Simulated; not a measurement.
The curium ion Cm+ inside a hard spherical wall (all orbitals vanish at R), configuration held at [Rn] 5f7 7s2 and not refilled when levels cross. Method: scalar-relativistic Kohn-Sham, PBEsol, spin-unpolarised, spherical densities, finite nucleus; Fermi nuclear charge, rms radius 5.8153 fm; computed with a radial shooting solver on a logarithmic mesh with Libxc functionals. Eigenvalues in eV, with the zero of energy where the potential of the charges vanishes at infinity; a dash marks a level that is unbound or too diffuse for the functional's potential to be trusted. A positive occupied level is held by the wall or, in an anion where self-interaction has pushed it up, behind a barrier. The pressure on the wall is -dE/dV.

| R (bohr) | E (hartree) | kinetic (hartree) | e(6s) | e(6p) | e(5f) | e(7s) | e(6d, empty) | e(7p, empty) | pressure (GPa) |
|---|---|---|---|---|---|---|---|---|---|
| free | -31191.6610 | 37319.369 | -63.824 | -33.744 | -14.637 | -10.548 | -8.749 | -5.848 | 0 |
| 10 | -31191.6608 | 37319.372 | -63.811 | -33.731 | -14.624 | -10.537 | -8.737 | -5.779 | 0.00702 |
| 8 | -31191.6575 | 37319.409 | -63.682 | -33.606 | -14.496 | -10.416 | -8.622 | -5.377 | 0.178 |
| 7 | -31191.6474 | 37319.495 | -63.426 | -33.359 | -14.243 | -10.134 | -8.382 | -4.665 | 0.854 |
| 5 | -31191.4836 | 37320.457 | -61.516 | -31.571 | -12.327 | -6.967 | -6.249 | 1.509 | 21.4 |
| 3 | -31188.3046 | 37335.114 | -48.472 | -18.337 | 2.165 | 30.874 | 13.896 | 56.170 | 1550 |
| 2.5 | -31183.0063 | 37356.819 | -34.939 | -2.062 | 17.340 | 77.693 | 38.078 | 114.97 | 6530 |
| 1.5 | -31097.2837 | 37653.966 | 125.71 | 202.70 | 144.55 | 545.77 | 300.30 | 646.10 | 286000 |

Timing: 8 timed runs behind this took 0.18 to 0.35 s of wall time each (median 0.2 s), on one thread (processor not recorded).
